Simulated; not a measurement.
Correlation energies from several functionals, in hartree. Species: Ra+ [Rn] 7s1; Cu [Ar] 3d10 4s1. Method: non-relativistic Kohn-Sham, PBE, spin-polarised, spherical densities, point nucleus; computed with a radial shooting solver on a logarithmic mesh with Libxc functionals. Every spin shell is full or empty, so the densities are truly spherical. Functionals are evaluated on that one density, not self-consistently.

| functional | Ra+ | Cu |
|---|---|---|
| PW92 | -9.1478 | -2.5436 |
| PZ | -9.1586 | -2.5387 |
| Wigner | -4.6795 | -1.5138 |
| P86 | -6.0784 | -1.5246 |
| PW91 | -5.7973 | -1.4562 |
| AM05 | -8.6323 | -2.3404 |
| OP (B88) | -4.6427 | -1.3182 |
| TPSS | -5.4012 | -1.3438 |
| revTPSS | -5.4459 | -1.3666 |
| SCAN | -5.4393 | -1.3645 |

Run times: of two timed runs behind this, the shorter took 0.29 s of wall time and the longer 0.46 s, on one thread (processor not recorded).
